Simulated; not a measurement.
RhCp(isoprene) (C₁₀H₁₃Rh) was relaxed with PBE-D4 (def2-SVP) in these states: charge -1 doublet, neutral singlet, neutral triplet. The geometries follow in no particular order.

In the def2 sets Rh takes a core potential; there is no spin–orbit coupling.

A:

```xyz
24

Rh   -0.050   -0.205    0.391
C     1.957   -1.441   -0.309
C     1.127   -2.262    0.515
C     1.064   -1.669    1.825
C     1.877   -0.484    1.813
C     2.375   -0.314    0.481
H     2.191   -1.613   -1.368
H     0.635   -3.195    0.211
H     0.551   -2.094    2.697
H     2.043    0.194    2.660
H     3.031    0.498    0.141
C    -1.868   -0.380   -1.042
C    -1.186    0.874   -1.041
C    -0.559    1.445   -2.291
C    -1.113    1.623    0.211
C    -1.682    1.097    1.403
H    -1.826   -0.991   -1.962
H     0.327    2.069   -2.049
H    -0.225    0.633   -2.970
H    -1.275    2.083   -2.865
H    -0.552    2.577    0.214
H    -1.492    1.623    2.355
H    -2.744   -0.561   -0.399
H    -2.604    0.492    1.380
```

B:

```xyz
24

Rh   -0.2233    0.3559    0.1187
C     1.2672    1.5521   -1.0827
C     0.8362    2.3103    0.0724
C    -0.5678    2.5484   -0.0479
C    -1.0140    1.9125   -1.2696
C     0.1272    1.3330   -1.9202
H     2.2960    1.2340   -1.2909
H     1.4808    2.6542    0.8901
H    -1.1936    3.1109    0.6546
H    -2.0406    1.9211   -1.6563
H     0.1213    0.8018   -2.8795
C     0.7304   -0.8084    1.6269
C     0.2477   -1.6593    0.5629
C     1.1386   -2.5423   -0.2686
C    -1.1635   -1.5215    0.2791
C    -1.8977   -0.5654    1.0662
H     1.8247   -0.7114    1.7289
H     0.7451   -2.6715   -1.2971
H     2.1633   -2.1258   -0.3337
H     1.2217   -3.5513    0.1921
H    -1.5939   -2.0264   -0.6024
H    -2.9006   -0.2779    0.7098
H     0.1842   -0.7332    2.5829
H    -1.7892   -0.5396    2.1643
```

C:

```xyz
24

Rh    0.443    0.463   -0.126
C    -1.147    1.605   -1.395
C     0.138    2.242   -1.466
C     0.469    2.732   -0.143
C    -0.572    2.336    0.746
C    -1.556    1.610   -0.024
H    -1.687    1.146   -2.232
H     0.721    2.416   -2.379
H     1.362    3.310    0.125
H    -0.620    2.546    1.821
H    -2.485    1.181    0.372
C     1.085   -1.376   -1.025
C     0.158   -1.652    0.019
C    -1.200   -2.248   -0.259
C     0.516   -1.309    1.395
C     1.787   -1.217    1.959
H     0.817   -1.629   -2.063
H    -1.966   -1.861    0.443
H    -1.533   -2.031   -1.293
H    -1.169   -3.354   -0.140
H    -0.339   -1.259    2.094
H     1.903   -0.950    3.019
H     2.170   -1.343   -0.819
H     2.706   -1.358    1.370
```

**Question.** Judge from the bond lengths which geometry belongs to which state (an estimate).

**Answer.** A is the charge -1 doublet (Rh1–C16 2.321 Å, Rh1–C15 2.122 Å, Rh1–C2 2.458 Å); B is the neutral singlet (Rh1–C16 2.133 Å, Rh1–C15 2.106 Å, Rh1–C2 2.257 Å); C is the neutral triplet (Rh1–C16 2.996 Å, Rh1–C15 2.337 Å, Rh1–C2 2.332 Å).

At PBE-D4/def2-SVP the highest occupied level of the relaxed charge -1 doublet lies above zero (up to 2.55 eV). By energy differences it is unbound by 0.53 eV (each at its own geometry, against the charge 0 singlet, at PBE0-D4/def2-TZVP) and held by the finite basis.

Run times: 3 timed runs behind this (PBE-D4/def2-SVP relaxation; inputs of 24 atoms) needed 8 to 31 s of wall time each, on one NVIDIA H100 GPU, with 2 threads of AMD EPYC 7R13. Launch command: `dft run in.yaml --threads 2 --pin off --events-out ev --progress --plain --max-ram 22528MiB --backend cuda --devices 0, --max-vram 18GiB`. The hosts and some GPUs were shared, so the times are rough. The program was a development build.
